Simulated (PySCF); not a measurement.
Al(H)2(SH) (AlH3S), SMILES [SH][AlH2]. Atoms are numbered in the order given.

```xyz
5

Al    -0.0048     1.1163     0.0000
H      1.3773     1.8791     0.0000
H     -1.4192     1.8218     0.0000
S      0.0847    -1.0630     0.0000
H     -1.2516    -1.2051     0.0000
```
Charge 0, spin multiplicity 1.

Coordinates come from a PBE0-D3(BJ)/def2-TZVP optimisation.

All values below come from PBE0/def2-TZVPD (PySCF).

Mulliken values depend strongly on the basis, most of all with diffuse functions as here. ESP charges are fitted to the potential on shells at 1.4 to 2.0 van der Waals radii. Atomic charges (e):

| atom | IAO | Mulliken | meta-Löwdin | ESP fit |
|---|---|---|---|---|
| Al1 | 0.65 | 0.35 | 0.49 | 0.63 |
| H2 | -0.20 | -0.08 | -0.13 | -0.19 |
| H3 | -0.20 | -0.09 | -0.14 | -0.22 |
| S4 | -0.36 | -0.41 | -0.33 | -0.36 |
| H5 | 0.11 | 0.23 | 0.12 | 0.15 |
